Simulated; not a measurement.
Results of a calculation; reference values are marked as such.
Task: Coherent X-ray form factor from a spherical all-electron density. Level of theory: scalar-relativistic Kohn-Sham, LB94 model potential, spin-polarised, spherical densities, finite nucleus; Fermi nuclear charge, rms radius of each element as measured or else 0.836 A^(1/3) + 0.57 fm (a radial shooting solver on a logarithmic mesh with Libxc functionals).

sin(theta)/lambda (1/angstrom),f0 (electrons)
0.05,58.910
0.1,58.641
0.15,58.196
0.2,57.581
0.25,56.806
0.3,55.879
0.4,53.620
0.5,50.916
0.6,47.890
0.8,41.378
1,34.995
1.25,28.131
1.5,22.952
2,16.949

The species is in the configuration that NIST lists as its ground one. Which atom or ion scatters so?

Result: The thorium ion Th31+, [Kr] 4d10 4f13. Extrapolating in s^2 from the first two rows gives f0(0) = 59.0, near the electron count 59; among species with that count, the fall with angle is slower the higher Z, and the table is that of Z = 90; from so few rows the species is fixed only to a neighbour or two.

Time and hardware: the run behind this needed 0.23 s on one thread (processor not recorded).
